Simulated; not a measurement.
Results of a calculation; reference values are marked as such.
Mc I, configuration [Rn] 5f14 6d10 7s1.5 7p3 7d0.5 (fractional occupations, a model configuration).

Code: a radial shooting solver on a logarithmic mesh with Libxc functionals. Model: scalar-relativistic Kohn-Sham, LDA (Slater exchange, Perdew-Wang correlation), spin-polarised, spherical densities, point nucleus; open shells are filled with parallel spins first (spin-orbit coupling, left out, can overturn this in heavy ions).

Energy parts (Ry):
| part | energy |
|---|---|
| total | -101264.4710 |
| kinetic | 141312.9691 |
| electron-nucleus | -276688.0699 |
| Hartree | 35505.6002 |
| exchange-correlation | -1394.9704 |

Orbitals (lengths in bohr, moments of r in powers of bohr; <r^-3> diverges for s and p1/2):
orbital  occ.  eigenvalue (Ry)   <r^-3>      <r^2>       <r>
1s up       1        -15364.24        -  0.0001248  0.009183
1s down     1        -15364.23        -  0.0001248  0.009183
2s up       1        -3174.589        -   0.001813   0.03873
2s down     1        -3174.588        -   0.001813   0.03873
2p up       3        -2308.159   132800   0.001990   0.04014
2p down     3        -2308.157   132800   0.001990   0.04014
3s up       1        -856.1308        -    0.01193    0.1018
3s down     1        -856.1291        -    0.01193    0.1018
3p up       3        -626.6015    35400    0.01492    0.1132
3p down     3        -626.5998    35400    0.01492    0.1132
3d up       5        -500.6530     2961    0.01283    0.1048
3d down     5        -500.6514     2961    0.01283    0.1048
4s up       1        -248.3807        -    0.05335    0.2173
4s down     1        -248.3785        -    0.05335    0.2173
4p up       3        -174.4907    10400    0.06987    0.2481
4p down     3        -174.4884    10400    0.06987    0.2480
4d up       5        -126.6696    823.1    0.07549    0.2564
4d down     5        -126.6672    823.1    0.07549    0.2564
4f up       7        -83.25623    193.3    0.06772    0.2426
4f down     7        -83.25391    193.3    0.06772    0.2426
5s up       1        -66.80354        -     0.2034    0.4264
5s down     1        -66.79977        -     0.2034    0.4264
5p up       3        -42.04218     3048     0.2811    0.5005
5p down     3        -42.03804     3049     0.2810    0.5005
5d up       5        -24.42462    214.9     0.3581    0.5626
5d down     5        -24.41948    215.0     0.3581    0.5626
5f up       7         -8.44676    38.20     0.4981    0.6562
5f down     7         -8.44015    38.21     0.4979    0.6561
6s up       1        -13.44963        -     0.8141    0.8554
6s down     1        -13.44004        -     0.8139    0.8553
6p up       3         -6.55279    658.0      1.296     1.077
6p down     3         -6.53883    659.6      1.292     1.075
6d up       5         -1.83881    29.85      2.471     1.471
6d down     5         -1.79612    30.57      2.409     1.454
7s up       1         -1.64177        -      4.580     2.022
7s down   0.5         -1.54521        -      4.471     1.997
7p up       3         -0.51781    61.70      10.62     3.057
7p down     0         -0.39170    60.25      11.37     3.142
7d up     0.5         -0.03389   0.3042      125.0     10.15
7d down     0         -0.01616  0.04622      249.9     14.66

The highest occupied level is 7d up at -0.461 eV. The configuration is held as typed, so some empty levels lie below it. Summed over all electrons, <r^2> = 150.1 bohr^2, which gives a Langevin (diamagnetic) susceptibility term of -119 x 10^-6 cm^3/mol. The density falls to 0.001 e/bohr^3 at r = 4.82 bohr.

The run behind this took 0.64 s of wall time on one thread (processor not recorded).
